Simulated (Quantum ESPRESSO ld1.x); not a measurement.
Results of a calculation; reference values are marked as such.
Np+, configuration [Rn] 5f3 6d1 7s2 (not the ground configuration).

Level of theory: Dirac Kohn-Sham, PW91, spin-unpolarised, spherical densities, point nucleus; open shells are shared between the two j in proportion to 2j + 1 (ld1.x of Quantum ESPRESSO 7.5).

Energy parts (eV):
| part | energy |
|---|---|
| total | -785903 |
| kinetic | 970553 |
| electron-nucleus | -2034483 |
| Hartree | 291367 |
| exchange-correlation | -13340 |

Orbitals (lengths in bohr, moments of r in powers of bohr):
| orbital | occ. | eigenvalue (eV) | <r^2> | <1/r> | small-component weight |
|---|---|---|---|---|---|
| 1s1/2 | 2 | -118959 | 0.0002533 | 125.5 | 1.31e-01 |
| 2s1/2 | 2 | -22318.1 | 0.003728 | 31.79 | 3.09e-02 |
| 2p1/2 | 2 | -21522.6 | 0.002564 | 31.66 | 3.10e-02 |
| 2p3/2 | 4 | -17479.6 | 0.003729 | 23.08 | 2.61e-02 |
| 3s1/2 | 2 | -5663.83 | 0.02413 | 11.54 | 1.06e-02 |
| 3p1/2 | 2 | -5303.50 | 0.02167 | 11.43 | 1.06e-02 |
| 3p3/2 | 4 | -4369.22 | 0.02778 | 9.158 | 9.13e-03 |
| 3d3/2 | 4 | -3803.46 | 0.02081 | 9.062 | 9.02e-03 |
| 3d5/2 | 6 | -3615.20 | 0.02244 | 8.610 | 8.66e-03 |
| 4s1/2 | 2 | -1462.72 | 0.1117 | 4.946 | 3.87e-03 |
| 4p1/2 | 2 | -1300.10 | 0.1113 | 4.830 | 3.77e-03 |
| 4p3/2 | 4 | -1055.15 | 0.1386 | 4.049 | 3.21e-03 |
| 4d3/2 | 4 | -797.657 | 0.1377 | 3.870 | 3.00e-03 |
| 4d5/2 | 6 | -752.794 | 0.1463 | 3.712 | 2.86e-03 |
| 4f5/2 | 6 | -414.271 | 0.1391 | 3.449 | 2.52e-03 |
| 4f7/2 | 8 | -402.469 | 0.1434 | 3.389 | 2.47e-03 |
| 5s1/2 | 2 | -337.087 | 0.4766 | 2.202 | 1.26e-03 |
| 5p1/2 | 2 | -273.482 | 0.5168 | 2.088 | 1.16e-03 |
| 5p3/2 | 4 | -214.585 | 0.6432 | 1.799 | 9.70e-04 |
| 5d3/2 | 4 | -121.620 | 0.8083 | 1.580 | 7.77e-04 |
| 5d5/2 | 6 | -112.819 | 0.8618 | 1.520 | 7.35e-04 |
| 5f5/2 | 1.28571 | -15.6988 | 2.062 | 1.016 | 3.54e-04 |
| 5f7/2 | 1.71429 | -14.6367 | 2.173 | 0.9915 | 3.39e-04 |
| 6s1/2 | 2 | -60.4060 | 2.255 | 0.9410 | 3.17e-04 |
| 6p1/2 | 2 | -41.4965 | 2.795 | 0.8381 | 2.57e-04 |
| 6p3/2 | 4 | -31.2957 | 3.649 | 0.7177 | 1.98e-04 |
| 6d3/2 | 0.4 | -10.3693 | 7.900 | 0.4889 | 9.19e-05 |
| 6d5/2 | 0.6 | -9.6005 | 8.668 | 0.4654 | 8.35e-05 |
| 7s1/2 | 2 | -10.7167 | 13.83 | 0.3589 | 5.25e-05 |

The highest occupied level is 6d5/2 at -9.601 eV. The density falls to 0.001 e/bohr^3 at r = 4.93 bohr. Summed over all electrons, <r^2> = 84.92 bohr^2, which gives a Langevin (diamagnetic) susceptibility term of -67.3 x 10^-6 cm^3/mol.

Cost: the calculation behind this took 0.95 s of wall time on one thread (processor not recorded).
